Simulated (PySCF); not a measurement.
## Ionisation energy along the 4-electron series

Calculated with PySCF 2.14 and a two-component X2C-1e Hamiltonian (Gaussian nucleus, no Breit or QED terms), each ion in its own even-tempered basis scaled to its charge; GMP2 freezes nothing and drops the highest virtual spinors. Values in eV. NIST values: (m) measured, (s) semi-empirical, (t) theoretical.

```
  ion  configuration  GMP2 (spin-free)  GHF (screened spin-orbit)  GMP2 (screened spin-orbit)             NIST
 U⁸⁸⁺       [He] 2s2           32439.7                    32436.0                     32442.8  32400 ± 300 (t)
Pu⁹⁰⁺       [He] 2s2           34216.8                    34213.1                     34220.0  34100 ± 300 (t)
```

Problem. Fill in the row of Np⁸⁹⁺.

Solution. configuration: [He] 2s2; GMP2 (spin-free): 33319.0; GHF (screened spin-orbit): 33315.3; GMP2 (screened spin-orbit): 33322.1; NIST: 33300 ± 300 (t).
